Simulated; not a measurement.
Species: Lr92+. Configuration: [Ne] 3s1.

Calculated with a radial shooting solver on a logarithmic mesh with Libxc functionals: Dirac Kohn-Sham, BLYP, spin-unpolarised, spherical densities, finite nucleus; Fermi nuclear charge, rms radius 5.95 fm (estimated from 0.836 A^(1/3) + 0.57 fm).

Energy parts (eV):
total: -664970.23
kinetic: 949828.98
electron-nucleus: -1646509.56
Hartree: 38071.56
exchange-correlation: -6361.21

Orbitals (lengths in bohr, moments of r in powers of bohr):
orbital  occ.  eigenvalue (eV)       <r^4>
1s1/2       2        -163637.3   1.042e-07
2s1/2       2        -39721.24  0.00001254
2p1/2       2        -38988.78   6.783e-06
2p3/2       4        -31955.38  0.00001561
3s1/2       1        -16202.52   0.0003479

The highest occupied level is 3s1/2 at -16202.5 eV. The density falls to 0.001 e/bohr^3 at r = 0.35 bohr. The electron density at the nucleus is 1.524e+07 e/bohr^3. Summed over all electrons, <r^2> = 0.03571 bohr^2, which gives a Langevin (diamagnetic) susceptibility term of -0.0283 x 10^-6 cm^3/mol. For comparison, the ionisation energy in NIST's Atomic Spectra Database is 16200 eV (theoretical). In exact Kohn-Sham theory the highest level is minus the ionisation energy, but local and semilocal functionals leave it too shallow, through self-interaction and a potential that decays too fast; potentials with the right tail come closer.

Beside tabulated values, note that spin-unpolarised runs miss the spin-polarisation part of the exchange energy of open shells.

The calculation behind this took 0.04 s of wall time on one thread (processor not recorded).
